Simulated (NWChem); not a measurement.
# C₂H₅NOSi; SMILES N1[SiH2]OC=1C

```xyz
10

C      0.0060     2.1915    -0.0001
C      0.0976     0.7030     0.0014
N      1.1667    -0.0462     0.0083
Si    -0.0106    -1.3865    -0.0005
O     -1.1083    -0.0014    -0.0068
H     -0.5752     2.5322     0.8804
H      1.0173     2.6330     0.0166
H     -0.5442     2.5317    -0.9006
H     -0.1258    -2.2234    -1.2379
H     -0.1447    -2.2259     1.2333
```
Atoms are numbered in this order, from 1.

Computed with NWChem. Pople sets run with spherical d functions. The geometry was optimised at PBE-D3(BJ)/def2-SVP. Atomic charges in e: unrestrained fits to the electrostatic potential beside Mulliken populations; buried atoms are poorly determined by the fit.

Q: Predict the results for Hartree-Fock/6-31G*. Quantities: ESP C1; Mulliken C1; ESP C2; Mulliken C2; ESP N3; Mulliken N3; ESP Si4; Mulliken Si4; ESP O5; Mulliken O5; relative RMS misfit of the potential (%).

A: 
```json
{
 "ESP C1": "-0.24",
 "Mulliken C1": "-0.58",
 "ESP C2": "0.77",
 "Mulliken C2": "0.69",
 "ESP N3": "-0.85",
 "Mulliken N3": "-0.71",
 "ESP Si4": "1.10",
 "Mulliken Si4": "1.06",
 "ESP O5": "-0.66",
 "Mulliken O5": "-0.79",
 "relative RMS misfit of the potential (%)": "26"
}
```
